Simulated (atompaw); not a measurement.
Po: variants of one PAW (atompaw) potential

Base potential:

polonium, PAW, made with atompaw 4.2.0.5 (PBE, scalar-relativistic). Core [Xe] 4f14, reference 5d10 6s2 6p3.5 (charge +0.5). Waves: 6s (bound): rc 2.30 bohr; 6s channel at -0.65 Ry: rc 1.95 bohr; 6p (bound): rc 2.30 bohr; 6p channel at -0.35 Ry: rc 2.30 bohr; 5d (bound): rc 2.30 bohr; 5d channel at -1.6 Ry: rc 2.30 bohr. Local part: troulliermartins scheme with l = 3 at -0.5 Ry, radius 1.65 bohr. Core correction: smooth core density matched at 1.70 bohr. Augmentation charge: besselshape compensation charge, radius 1.70 bohr; PAW radius 2.30 bohr; waves and projectors: custom polynom vanderbiltortho.

Cutoffs, loose and tight: the cutoffs (Ry, on a coarse ladder) from which the occupation-weighted sum of valence levels, in a spherical-Bessel basis at the reference potential, stays within 10 and 1 mRy of its value at 400 Ry. They see the waves, projectors and local potential, not the compensation charge or the core. A dash means not determined.

A true bound ghost makes a file unfit for plane-wave use even where its test errors are small: the radial tests pick states by their node count and pass the ghost by.

```tsv
change	outcome	cutoff, loose	cutoff, tight	bound ghosts
base	generated	30 Ry	50 Ry	s, p
reference 5d10 6s1 6p5	generated	30 Ry	45 Ry	s, p
all radii scaled by about 0.96 (s 2.20, p 2.20, d 2.20 bohr); local potential troulliermartins scheme with l = 3 at -0.5 Ry, radius 1.58 bohr; augmentation besselshape compensation charge, radius 1.62 bohr; PAW radius 2.20 bohr; waves and projectors: custom polynom vanderbiltortho; core correction smooth core density matched at 1.62 bohr	generated	35 Ry	50 Ry	p, s
augmentation gaussian compensation charge, radius 1.70 bohr; PAW radius 2.30 bohr; waves and projectors: custom polynom vanderbiltortho	generated	30 Ry	50 Ry	s, p
augmentation besselshape compensation charge, radius 1.42 bohr; PAW radius 2.30 bohr; waves and projectors: custom polynom vanderbiltortho	generated	30 Ry	50 Ry	s, p
core [Xe] 4f14 5d10, valence charge 6; reference 6s2 6p1; waves now 6s (bound): rc 1.70 bohr; 6s channel at -2.25 Ry: rc 2.45 bohr; 6p (bound): rc 2.45 bohr; 6p channel at -1.65 Ry: rc 2.45 bohr; local potential troulliermartins scheme with l = 2 at -0.5 Ry, radius 2.35 bohr; core correction smooth core density matched at 1.55 bohr; augmentation besselshape compensation charge, radius 1.90 bohr; PAW radius 2.45 bohr; waves and projectors: custom polynom vanderbiltortho	failed: atompaw: The overlap operator has at least one negative eigenvalue!	–	–	–
local potential bessel scheme, radius 1.65 bohr	failed: atompaw: The overlap operator has at least one negative eigenvalue!	–	–	–
local potential troulliermartins scheme with l = 3 at -0.5 Ry, radius 2.20 bohr	generated	30 Ry	50 Ry	p, s
core correction smooth core density matched at 2.06 bohr	generated	30 Ry	50 Ry	s, p
wave 6s channel at -0.65 Ry: rc 1.95 bohr becomes 6s channel at 10.3 Ry: rc 1.95 bohr	generated	30 Ry	50 Ry	s, p
```

Timing: 10 timed runs behind this (2 unconverged or failed) lasted 6.8 to 13 s of wall time each (median 7.8 s), on one thread (processor not recorded).
